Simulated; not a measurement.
Breaking the B1–H2 bond in BBrH2 (SMILES BBr) (multiplicity 1 held, fragments rigid). Energies count from the point at 1.183 Å.
Geometry at that point (charge 0, multiplicity 1):
```xyz
4

B     -0.84897    -1.29115     0.21121
H     -0.47172    -2.07375     1.01486
H     -1.82647    -1.42146    -0.44310
Br     0.18694     0.28431    -0.04651
```

R- and RO- levels are restricted; in cc, def2 and unpolarised 6-31G sets they are followed outwards from rest. Unrestricted levels (U-) break spin symmetry where that is lower. Curves can end on different states.

Cores are frozen in the correlated methods. Filled d and f shells under p-block atoms count as core.

Programs: an electronic-structure code. Values without a source in brackets are computed.

Problem. One of these levels gives 113.71 kcal/mol for the energy at R = 3.787 Å. Which?
(A) U-HF/cc-pVDZ
(B) R-CCSD/cc-pVDZ
(C) R-CCSD(T)/cc-pVDZ
(D) R-MP2/cc-pVDZ

Solution. B, R-CCSD/cc-pVDZ. The others give 87.16 (U-HF/cc-pVDZ), 138.69 (R-MP2/cc-pVDZ), 97.37 (R-CCSD(T)/cc-pVDZ). This far out, coupled cluster on a closed-shell reference fails: R-CCSD ends too high and the (T) correction overshoots, pulling R-CCSD(T) too low, so neither value is the bond's true energy.

Doubts at one or more of the structures used: a spin-contaminated determinant (U-HF/cc-pVDZ); a restricted determinant that unrestricted orbitals would lower (R-MP2/cc-pVDZ, R-CCSD/cc-pVDZ, R-CCSD(T)/cc-pVDZ); other coupled-cluster roots lie near (R-CCSD/cc-pVDZ, R-CCSD(T)/cc-pVDZ); T1 above 0.05 (R-CCSD/cc-pVDZ, R-CCSD(T)/cc-pVDZ).
